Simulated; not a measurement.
PBE against PBE0 for Cl3H3Si3, multiplicity 1. Each level is taken at its own relaxed geometries (where no basis is named, def2-TZVP; DFT functionals carry a dispersion term only where D3 is named).

The structure compared is the lowest at PBE0 among those that both levels reach and that pass the checks made (modes over 15 cm⁻¹, clear bonding, no singlet with degenerate open orbitals and, where defined, T1 under 0.022 for singlets or 0.03 for open shells and <S²> within 0.1 of the pure value). Its geometry at PBE0:

```xyz
9

Si    -0.2985     1.3732     0.1602
Cl    -1.9090    -1.6160    -1.7183
Cl    -1.7305    -1.6889     1.6372
Si     1.2890    -0.3180    -0.2178
Si    -0.9560    -0.8656    -0.0687
Cl     2.8366    -0.8136     1.0325
H     -0.4606     1.7709     1.5827
H     -0.5080     2.5097    -0.7737
H      1.7372    -0.3518    -1.6342
```
Charge 0, spin multiplicity 1.

```csv
quantity,PBE,PBE0,PBE − PBE0
Cl[Si@H]1[Si@H](Cl)[Si@H]1Cl (Cs) above Cl[Si@@H]1[SiH2][Si]1(Cl)Cl (C1) (kcal/mol),1.1,1.2,-0.1
Cl[SiH2][SiH]=[Si](Cl)Cl (C1) above Cl[Si@@H]1[SiH2][Si]1(Cl)Cl (C1) (kcal/mol),6.4,8.7,-2.4
[SiH2]=[Si](Cl)[SiH](Cl)Cl (C1) above Cl[Si@@H]1[SiH2][Si]1(Cl)Cl (C1) (kcal/mol),9.8,11.6,-1.7
[SiH3][Si](Cl)=[Si](Cl)Cl (C1) above Cl[Si@@H]1[SiH2][Si]1(Cl)Cl (C1) (kcal/mol),8.5,12.1,-3.6
Cl/[SiH]=[SiH]\[SiH](Cl)Cl (C1) above Cl[Si@@H]1[SiH2][Si]1(Cl)Cl (C1) (kcal/mol),8.1,9.8,-1.7
mean Cl–Si bond (Å),2.067,2.048,+0.019
mean Si–H bond (Å),1.497,1.486,+0.012
mean Si–Si bond (Å),2.350,2.337,+0.013
highest mode (cm⁻¹),2169,2240,-71
harmonic zero-point energy (kcal/mol),18.99,19.76,-0.76
```

Energy differences are electronic, without zero-point terms. The ab initio and DFT runs are restricted. Only some starts were tried; other isomers or loose complexes may lie lower. Modes are matched by rank, not by symmetry. 

PBE0 is itself an approximate functional, so these are differences between two approximations. Differences are taken before rounding.
Bonds are judged by distance (1.2 times the sum of covalent radii, 1.32 for bridging hydrogen, 1.5 where pieces are held stiffly; atoms across a flat four-ring of two O, N, S or halogen bridges, and doubly bridged s-block atoms, are not joined).
